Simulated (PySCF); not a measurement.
Constitutional and geometric isomers with formula CH3B3. Isolated molecules, 0 K electronic values unless said otherwise. One relaxed conformer stands for each flexible species; it need not be the lowest. Strings in code marks are SMILES.

Quantity: electronic energy of isomers of CH3B3 relative to `B1B2BC12`, in kJ/mol.

Level 1: PBE0-D3(BJ)/def2-TZVP (PySCF)
Level 2: M06-2X/6-31G* // PBE0-D3(BJ)/def2-TZVP (PySCF)
Level 3: PBE/6-31G* // PBE0-D3(BJ)/def2-TZVP (PySCF)
Level 4: SVWN5/6-31G* // PBE0-D3(BJ)/def2-TZVP (PySCF)

| species | level 1 | level 2 | level 3 | level 4 |
|---|---|---|---|---|
| `B=C=BB` | [?] | 86.7 | 79.8 | 111.6 |
| `B1B2CB12` | [?] | 182.5 | 161.7 | 154.5 |
| `CB1B=B1` | [?] | 275.8 | 244.0 | 252.9 |
| `B=BB=C` | 255.1 | [?] | [?] | [?] |
| `BB1B=C1` | 186.2 | 175.1 | 176.8 | 195.8 |
| `BC1=BB1` | 137.2 | 120.7 | 122.6 | 139.0 |

### Question
Fill in the missing entries.

### Answer

- `B=C=BB`, level 1: 93.6
- `B1B2CB12`, level 1: 175.9
- `CB1B=B1`, level 1: 273.7
- `B=BB=C`, level 2: 283.0
- `B=BB=C`, level 3: 240.0
- `B=BB=C`, level 4: 270.1
